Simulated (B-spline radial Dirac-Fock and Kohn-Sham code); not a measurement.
# How the binding energies of Cm¹¹⁺ add up

System: curium as Cm¹¹⁺, configuration [Xe] 4f14 5d10 5f3 6s2 6p2; nuclear rms radius 5.8153 fm (A = 247).

Level of theory: Dirac-Fock ΔSCF + Breit + QED; an atomic code on a B-spline grid. Correlation and solid-state effects are left out. Energies are counted from the vacuum level.

All terms are in eV, carry their sign (relaxation lowers the binding energy) and add up to the binding energy; ⟨r⟩ is the mean radius of the orbital in the initial state.

```
subshell  −ε (Koopmans)  relaxation    Breit  self-energy  vacuum polarisation  binding energy  ⟨r⟩ (bohr)
       K       129384.1     -103.70  -557.43      -406.75               108.30        128424.5       0.013
      L1        24908.6      -60.08   -70.76       -68.49                17.71         24727.0       0.053
      L2        24035.5      -66.26  -117.20        -7.47                 2.43         23847.0       0.043
      L3        19291.3      -59.27   -60.40        -6.35                -0.52         19164.8       0.053
      M1         6599.3      -32.17   -14.26       -16.09                 4.17          6541.0       0.138
      M2         6201.6      -33.90   -24.00        -2.17                 0.63          6142.1       0.129
      M3         5085.6      -30.08   -11.54        -1.70                -0.16          5042.1       0.148
      M4         4465.9      -33.94   -10.40         1.00                -0.19          4422.4       0.128
      M5         4246.8      -32.71    -6.88         0.45                -0.17          4207.4       0.134
      N1         1904.9      -13.06    -3.37        -4.34                 1.14          1885.2       0.298
      N2         1721.9      -13.29    -5.78        -0.49                 0.16          1702.5       0.296
      N3         1420.8      -11.37    -2.38        -0.38                -0.06          1406.6       0.332
      N4         1130.9      -11.73    -1.81         0.32                -0.06          1117.6       0.327
      N5         1076.0      -11.18    -0.95         0.18                -0.06          1064.0       0.338
      N6          693.5      -12.18    -0.11         0.29                -0.05           681.4       0.324
      N7          678.8      -11.89     0.28         0.23                -0.05           667.4       0.329
      O1          583.5       -3.70    -0.80        -1.11                 0.29           578.2       0.614
      O2          507.0       -3.55    -1.34        -0.09                 0.03           502.0       0.636
      O3          431.2       -2.80    -0.48        -0.06                -0.02           427.8       0.708
      O4          314.6       -2.40    -0.27         0.10                -0.02           312.0       0.770
      O5          302.8       -2.20    -0.09         0.07                -0.02           300.5       0.794
    O6,7          177.5       -1.26     0.10         0.06                -0.01           176.4       0.987
      P1          216.7       -0.54    -0.21        -0.30                 0.08           215.7       1.227
    P2,3          178.7       -0.35    -0.20        -0.01                 0.00           178.2       1.434
```

For the deepest level, K (1s), the Breit terms make up -0.434 % of the binding energy, QED -0.232 % and orbital relaxation -0.081 %.

Spin-orbit splittings: 2p 4682.2 eV, 3p 1100.0 eV, 3d 214.9 eV, 4p 295.9 eV, 4d 53.62 eV, 4f 13.99 eV, 5p 74.18 eV, 5d 11.50 eV.

Going to the tabulated ground configuration of the next ion removes an electron from O6,7 (5f), computed at 176.4 eV. NIST lists 190 ± 10 eV as the ionisation energy of this species (theoretical), +13.59 eV from the computed value. Where a p, d or f shell is open in either ion the computed value averages over both j values and all terms, while the table refers to the lowest levels; that difference holds spin-orbit splitting (largest in heavy or highly charged ions), term energies where several electrons share open shells, and correlation, and it can reach 10 % or more.
